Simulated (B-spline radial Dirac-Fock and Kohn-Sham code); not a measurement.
# Ac⁶⁺: M5-N45N45 lines in intermediate coupling

System: the Ac⁶⁺ ion, [Xe] 4f14 5d10 6s2 6p3.

Model: relaxed Dirac-Fock hole states (ΔSCF) with Breit and QED corrections and a finite nucleus. Program: a radial B-spline solver. The two-hole levels come from diagonalising the Coulomb interaction among the jj configurations; intensities are independent-particle Coulomb rates. Kinetic energies are from the vacuum level. Correlation energy is missing from these numbers. Open outer shells are spectators and are not coupled to the holes.

| kinetic energy (eV) | J | leading jj holes (weight) | leading LS term (weight) | intensity (%) |
| --- | --- | --- | --- | --- |
| 1734.3 | 0 | N4N4 (0.99) | ¹S0 (0.51) | 0.3 |
| 1745.6 | 2 | N4N4 (0.99) | ³F2 (0.60) | 0.6 |
| 1776.4 | 4 | N4N5 (0.99) | ¹G4 (0.86) | 21.6 |
| 1777.2 | 1 | N4N5 (1.00) | ³P1 (1.00) | 6.3 |
| 1779.2 | 2 | N4N5 (0.99) | ³P2 (0.51) | 9.8 |
| 1783.6 | 3 | N4N5 (1.00) | ³F3 (1.00) | 10.3 |
| 1804.8 | 0 | N5N5 (0.99) | ³P0 (0.51) | 5.5 |
| 1814.0 | 2 | N5N5 (1.00) | ¹D2 (0.49) | 19.0 |
| 1818.0 | 4 | N5N5 (0.99) | ³F4 (0.86) | 26.7 |

The strongest line, by its leading LS label ³F4, lies at 1818.0 eV. The mean weight of the leading component is 0.99 in jj and 0.70 in LS coupling, so jj labels describe these levels better.

Run: 50 s of CPU time on 1 thread of Neoverse-V2 (shared host), peak memory 0.61 GiB.

Values without a named source are computed, but for edge energies of neutral atoms, which are taken from tables.
